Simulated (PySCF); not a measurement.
**Electronic structure of Fm+ (fermium, charge +1) at the wB97X-V level**

Configuration: [Rn] 5f12 7s1, one real determinant. Calculation: PySCF 2.14, in cc-pVDZ-X2C (9s8p6d4f1g, 100 functions); scalar relativity by spin-free X2C-1e.

```json
{
 "Total energy": "-34729.22 hartree",
 "One-electron energy": "-47000.73 hartree",
 "Hartree (Coulomb) energy": "12843.57 hartree",
 "Exchange-correlation energy": "-572.06 hartree",
 "⟨S²⟩": "3.7508",
 "⟨L²⟩": "24.017",
 "Sum of ⟨r⟩": "53.96 bohr",
 "Sum of ⟨r²⟩": "67.23 bohr²",
 "Traceless quadrupole moment −½Σ⟨3z² − r²⟩ along its main axis": "0.129 e·bohr²",
 "Langevin diamagnetic susceptibility": "-53.2 ×10⁻⁶ cm³/mol",
 "Time after the integrals": "about 30 core-seconds"
}
```

```
shell  electrons  mean orbital energy (hartree)  spread (hartree)  rms radius, mean of both spins (bohr)
 1s α          1                    -5212.83197                 0                                 0.0134
 1s β          1                    -5212.83123                 0                                 0.0134
 2s α          1                    -1008.28254                 0                                 0.0543
 2s β          1                    -1008.28156                 0                                 0.0543
 2p α          3                     -820.43153           0.00405                                 0.0524
 2p β          3                     -820.43071           0.00377                                 0.0524
 3s α          1                     -262.10899                 0                                  0.139
 3s β          1                     -262.09704                 0                                  0.139
 3p α          3                     -210.60426           0.01904                                  0.146
 3p β          3                     -210.59135           0.01358                                  0.146
 3d α          5                     -167.54978           0.01885                                  0.135
 3d β          5                     -167.53823           0.01130                                  0.135
 4s α          1                      -70.45188                 0                                  0.297
 4s β          1                      -70.44388                 0                                  0.297
 4p α          3                      -53.52501           0.02973                                  0.323
 4p β          3                      -53.51827           0.02708                                  0.323
 4d α          5                      -37.27731           0.03326                                  0.337
 4d β          5                      -37.26966           0.02834                                  0.337
 4f α          7                      -21.40472           0.03606                                  0.328
 4f β          7                      -21.39114           0.02658                                  0.328
 5s α          1                      -16.55501                 0                                  0.602
 5s β          1                      -16.51723                 0                                  0.602
 5p α          3                      -11.07962           0.05884                                  0.679
 5p β          3                      -11.03160           0.03798                                  0.679
 5d α          5                       -5.53696           0.07007                                  0.795
 5d β          5                       -5.47454           0.02888                                  0.795
 6s α          1                       -2.65831                 0                                   1.34
 6s β          1                       -2.61467                 0                                   1.34
 6p α          3                       -1.35484           0.03576                                   1.70
 6p β          3                       -1.32257           0.02208                                   1.70
 5f α          7                       -0.61615           0.06544                                   1.24
 5f β          5                       -0.57290           0.04526                                   1.24
 7s α          1                       -0.44290                 0                                   3.78
```

⟨L²⟩ = 24.02 against 30 for a pure H term, so this real determinant mixes terms. Spin-orbit coupling, absent here, splits the open shell strongly.

Densities and radii are taken from the X2C orbitals without a picture-change correction, which distorts them close to the nucleus.
